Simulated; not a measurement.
Gas-phase electronic energies from the program, PBE0-D4/def2-TZVP geometries. CBS: MP2 limit from def2 TZ/QZ plus the TZ coupled-cluster correction, frozen cores. DFT in def2-TZVPP. HSE06 is defined as in plane-wave codes. def2 core potentials past Kr. For Ga, In outer-core shells are correlated without core-valence functions, which leaves a few kJ/mol of doubt a bond. Scalar relativity is left out up to krypton. Each species was taken in one conformer, which may not be the lowest.

Consider the ligand exchange at the In–O bond: `CC[O][InH2]` + `[NH2][GaH][OH]` → `[OH][GaH][NH][InH2]` + ethanol.

`CC[O][InH2]`:

Cartesian coordinates in Å:
```
C -0.035 -0.742 -1.086
C -1.104 -0.323 -0.098
O -0.661 0.461 0.969
In 1.132 1.202 1.393
H 0.749 -1.328 -0.597
H -0.468 -1.358 -1.878
H 0.435 0.126 -1.557
H -1.890 0.227 -0.637
H -1.585 -1.225 0.309
H 0.997 2.068 2.857
H 2.429 0.891 0.324
```

`[NH2][GaH][OH]`:

Cartesian coordinates in Å:
```
N -1.209 0.066 -0.038
Ga 0.492 -0.057 0.576
O 1.813 -0.062 -0.630
H -1.468 0.131 -1.007
H -2.013 0.076 0.566
H 0.865 -0.157 2.074
H 1.520 0.003 -1.541
```

`[OH][GaH][NH][InH2]`:

Z-matrix (Å, degrees):
```
Ga
N 1 1.818
O 1 1.793 2 114.0
H 1 1.557 2 124.4 3 -180.0
In 2 2.029 1 129.8 3 179.9
H 2 1.012 1 114.1 3 -0.0
H 3 0.959 1 113.9 2 -180.0
H 5 1.714 2 115.8 1 -179.9
H 5 1.713 2 114.3 1 0.1
```

`CCO`:

```xyz
9

C     0.748   -0.293   -0.434
C    -0.378   -0.076    0.553
O    -1.018    1.173    0.390
H     1.251   -1.245   -0.246
H     1.485    0.510   -0.359
H     0.372   -0.316   -1.461
H     0.010   -0.073    1.575
H    -1.104   -0.898    0.486
H    -1.366    1.218   -0.504
```

| level | ΔE (kJ/mol) | difference from CCSD(T)/CBS |
| --- | --- | --- |
| BLYP-D4 | 7.1 | 8.6 |
| PBE0-D4 | -1.2 | 0.3 |
| r2SCAN0-D4 | 0.0 | 1.5 |
| ωB97X-V | 2.1 | 3.6 |
| ωB97M-V | 1.0 | 2.5 |
| PBE | 1.7 | 3.2 |
| BLYP | 4.7 | 6.2 |
| HSE06 | -2.3 | -0.8 |
| RPA@PBE/def2-TZVPP | -7.0 | -5.5 |
| MP2/def2-SVP | -7.6 | -6.1 |
| CCSD(T)/def2-SVP | -6.2 | -4.7 |
| HF/def2-TZVPP | -1.3 | 0.2 |
| CCSD/def2-TZVPP | -6.0 | -4.5 |
| MP2/def2-QZVPP | -5.8 | -4.3 |
| HF/CBS(def2) | 0.0 | 1.5 |
| MP2/CBS(def2) | -4.2 | -2.7 |
| CCSD(T)/CBS | -1.5 | 0 |

Largest T1 diagnostic among the species: 0.016.

At CCSD(T), def2-SVP lies −4.7 kJ/mol from the extrapolated value and def2-TZVPP −4.8 kJ/mol. From r2SCAN to r2SCAN0 (25 % exact exchange), in def2-TZVPP and without D4, ΔE moves by −3.6 kJ/mol.

CCSD(T)/CBS has its own doubt, a few kJ/mol and more with outer-core shells, so smaller differences from it don't rank the levels.

Wall times of runs on species here (7 to 11 atoms): BLYP-D4/def2-TZVPP single point (4 runs), 1.2 to 2.9 s each; r2SCAN0-D4/def2-TZVPP single point (4 runs), 2.8 to 7 s each; wB97X-V/def2-TZVPP single point (4 runs), 4.2 to 12 s each; wB97M-V/def2-TZVPP single point (4 runs), 6 to 17 s each; PBE0-D4/def2-TZVP relaxation (4 runs), 12 to 37 s each; PBE0-D4/def2-TZVP vibrational analysis (4 runs), 56 s to 5.3 min each. They ran on 2 to 4 threads of Arm Neoverse V1 (where recorded). Some hosts were shared, so the times are rough. The program was a development build.
